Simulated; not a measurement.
Polarisabilities and homonuclear dispersion coefficients (atomic units). Level of theory: scalar-relativistic Kohn-Sham, LDA (Slater exchange, Perdew-Wang correlation), spin-unpolarised, spherical densities, finite nucleus; Fermi nuclear charge, rms radius of each element as measured or else 0.836 A^(1/3) + 0.57 fm (a radial shooting solver on a logarithmic mesh with Libxc functionals). Response by self-consistent Sternheimer equations with the Hartree and adiabatic LDA kernel, the relativistic mass of each level held fixed and spin-orbit coupling left out. For heavy and open-shell atoms this level of theory can miss by tens of per cent. "Uncoupled" leaves out the induced potential. Quadrupole and octupole values are given only where no p, d or f shell is open.

species  configuration  alpha1 (bohr^3)  alpha1, uncoupled      C6  recommended alpha1
Co        [Ar] 3d7 4s2            48.27              88.41   397.4            55 +/- 4
Co+           [Ar] 3d8            10.52              14.18   38.02                   -
Co2+          [Ar] 3d7            3.848              4.835   11.11                   -
Co3+          [Ar] 3d6            1.926              2.389   4.675                   -
Co4+          [Ar] 3d5            1.170              1.477   2.439                   -
Co5+          [Ar] 3d4           0.8121              1.063   1.462                   -
Co6+          [Ar] 3d3           0.6213             0.8521  0.9646                   -

Recommended values: Schwerdtfeger and Nagle, table of static dipole polarisabilities (2023 update), measured or computed.

Beside tabulated values, note that spin-unpolarised runs miss the spin-polarisation part of the exchange energy of open shells.

Time and hardware: 7 timed runs behind this took 0.35 to 3.8 s of wall time each (median 0.37 s), on one thread (processor not recorded).
